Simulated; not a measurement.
[Cu(C2H2)2]+ (C4H4Cu⁺). Charge 1, multiplicity 1. Geometry B3LYP-D4/def2-SVP, basis def2-TZVP.

```tsv
run	HOMO (eV)	LUMO (eV)
A	-15.01	-4.92
B	-11.95	-7.13
C	-13.53	-6.06
D	-12.25	-7.38
E	-14.85	-4.91
F	-16.00	-3.81
```

Task: The runs used BHLYP, CAM-B3LYP, LDA (SPW92), PBE, PBE0, ωB97X-V. Estimate which is which.

Result: A CAM-B3LYP (range-separated); B PBE (0 % exact exchange); C PBE0 (25 % exact exchange); D LDA (SPW92) (0 % exact exchange); E BHLYP (50 % exact exchange); F ωB97X-V (range-separated). Exact exchange lowers occupied and raises empty levels; among semilocal functionals meta-GGAs tend to open the gap a little, and such runs are hard to tell apart. The gap grows from 4.82 eV (PBE) to 12.19 eV (ωB97X-V).

Cost: 6 timed runs behind this (inputs of 9 atoms) took 0.65 to 3.3 s of wall time each (median 1.5 s), on 4 threads of Intel Xeon Platinum 8581C. The hosts were shared, and the program was a development build.
